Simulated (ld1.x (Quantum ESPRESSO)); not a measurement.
Fr: excitation energies, all-electron against RRKJ

```
Element                 : francium
Generator               : ld1.x (Quantum ESPRESSO) 7.5
Type                    : norm-conserving RRKJ (Kleinman–Bylander form)
Functional              : PBE
Relativity              : scalar-relativistic
Frozen core             : [Xe] 4f14 5d10
Valence charge          : 9
Reference configuration : 6s2 6p6 6d0 7s0.75 7p0.25
Partial waves           : 6s (bound): rc 2.20 bohr; 6p (bound): rc 3.05 bohr; 6d (bound, empty): rc 4.15 bohr
Local potential         : the d channel
Core correction         : none
rho0                    : 0.005
```

Occupied shells without a wave of their own: 7p, 7s. They enter only through the test configuration that unscreens the potential.

Energies are relative to the spin-unpolarised reference configuration 6s2 6p6 6d0 7s0.75 7p0.25; without spin polarisation the order of configurations can differ from experiment.

| valence configuration | charge | ΔE all-electron (eV) | error AE − PS (meV) |
| --- | --- | --- | --- |
| 6s2 6p6 6d0 7s1 7p0 | 0 | -0.393 | +46 |
| 6s2 6p6 6d0 7s0 7p0 | +1 | 3.643 | -248 |
| 6s2 6p6 6d0 7s0.5 7p0 | +0.5 | 1.141 | -65 |
| 6s2 6p6 6d0 7s0 7p1 | 0 | 1.214 | -163 |
| 6s2 6p6 6d1 7s0 7p0 | 0 | 1.534 | -157 |
| 6s1 6p6 6d0 7s1 7p0 | +1 | 32.915 | +354 |
| 6s2 6p6 6d0.5 7s0.5 7p0 | 0 | 0.574 | -51 |

The 7p, 7s levels have no wave, so the channel is fitted at the deeper level alone: the likely source of the large errors.

Timing: the run behind this took 2.2 s on one thread (processor not recorded).
